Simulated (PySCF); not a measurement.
# Dipole moment and polarisability of `C/N=C/C1=CCC1`

Compound: C6H9N.
Geometry (GFN2-xTB, Å), atoms numbered from 1 in this order:
```xyz
16
C6H9N angstrom
C      3.066    0.247    0.291
N      1.673    0.415    0.049
C      0.836   -0.378    0.567
C     -0.572   -0.238    0.336
C     -1.657   -0.925    0.731
C     -2.620   -0.043   -0.007
C     -1.374    0.757   -0.466
H      3.304   -0.607    0.941
H      3.449    1.165    0.742
H      3.567    0.122   -0.671
H      1.133   -1.219    1.218
H     -1.814   -1.792    1.348
H     -3.175   -0.531   -0.807
H     -3.316    0.510    0.623
H     -1.182    0.745   -1.536
H     -1.323    1.781   -0.104
```

Level: PBE0/def2-SVPD (PySCF), static field, nuclei fixed, core orbitals frozen in the response. The polarisability tensor in these axes (au):

```
x   121.75  10.54  -1.75
y    10.54  69.81  -9.67
z    -1.75  -9.67  62.29
```

Task: Give the principal values, the mean and the anisotropy Δα = √{½[(α1 − α2)² + (α2 − α3)² + (α1 − α3)²]}.

Result: Principal values 55.35, 74.48 and 124.02 au; mean 84.62 au = 12.54 Å³ = 13.95 × 10⁻⁴⁰ C²·m²/J; Δα = 61.38 au (73 % of the mean).

Task: What is the dipole moment, and where does it point?

Result: (-0.25, -0.97, 0.69) D, 1.22 D in size, pointing from the negative to the positive side. Measured along this direction, the outermost atoms are H15, H16, H9 and H10 at the negative end and H12 at the positive end.

Task: Along which axes do the principal values lie, and how far do the nuclei extend along each?

Result: Largest value along (0.98, 0.20, -0.06), where the nuclei span 6.74 Å; middle along (-0.20, 0.78, -0.59), 3.62 Å; least along (-0.07, 0.59, 0.80), 1.80 Å. The response follows the extents in order.

Task: Traceless (Buckingham) quadrupole moment about the centre of nuclear charge: eigenvalues?

Result: -2.95, -2.27, 5.22 D·Å. The values depend on the origin, since the dipole doesn't vanish. The electronic extent ⟨r²⟩ about the same centre is 991 bohr², a root-mean-square distance of 2.31 Å for the 52 electrons.

Task: Find the Langevin capture rate constant for H3+ (3.023 u) meeting this molecule (95.073 u), k = 2.342 × 10⁻⁹ cm³/s × √(α in Å³ / reduced mass in u).

Result: The reduced mass is 2.93 u, so k = 4.84 × 10⁻⁹ cm³/s. The formula leaves out the permanent dipole, which adds to the capture rate.

Task: What depolarisation ratio follows for Rayleigh scattering of linearly polarised light, taking the static tensor?

Result: ρ = 3Δα²/(45ᾱ² + 4Δα²) = 11303.4/(322203 + 15071.2) = 0.0335.

Isolated species at its GFN2-xTB geometry (one conformer only).

The run behind these numbers computed excited states as well. Time: 39 s wall; peak memory 0.86 GiB. Hardware: an Intel Xeon at 2.70 GHz with one thread, shared host.
